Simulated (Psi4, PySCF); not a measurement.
Input for Psi4:
```
memory 2 GB

molecule mol {
0 1
C     0.005224   -0.658035    0.811605
C     0.002586    0.670790    0.801108
C    -0.001816   -0.780771   -0.686791
C    -0.004895    0.769811   -0.699039
H     0.010431   -1.406248    1.583546
H     0.004797    1.431119    1.561133
H    -0.890624   -1.244222   -1.112438
H     0.884612   -1.240765   -1.121062
H     0.879713    1.226403   -1.140551
H    -0.895522    1.222946   -1.131927
}

set {
  basis sto-3g
  reference rhf
  freeze_core true
  mp2_type conv
  scf_type pk
  puream true
  d_convergence 1e-8
}

energy('mp2')
print_variables()
```

Problem. Give the equivalent PySCF input.

Solution. Several could match; the one computed here: 
```python
from pyscf import gto, scf, mp

mol = gto.Mole()
mol.atom = '''
    C     0.005224   -0.658035    0.811605
    C     0.002586    0.670790    0.801108
    C    -0.001816   -0.780771   -0.686791
    C    -0.004895    0.769811   -0.699039
    H     0.010431   -1.406248    1.583546
    H     0.004797    1.431119    1.561133
    H    -0.890624   -1.244222   -1.112438
    H     0.884612   -1.240765   -1.121062
    H     0.879713    1.226403   -1.140551
    H    -0.895522    1.222946   -1.131927
'''
mol.basis = 'sto-3g'
mol.charge = 0
mol.spin = 0
mol.verbose = 4
mol.build()

mf = scf.RHF(mol)
mf.kernel()

pt = mp.MP2(mf, frozen=4)
pt.kernel()
print('E(MP2) = %.10f' % pt.e_tot)
```

Both were run: Psi4 gave -153.260567 Eh and PySCF -153.260567 Eh, 0.000 mEh apart.
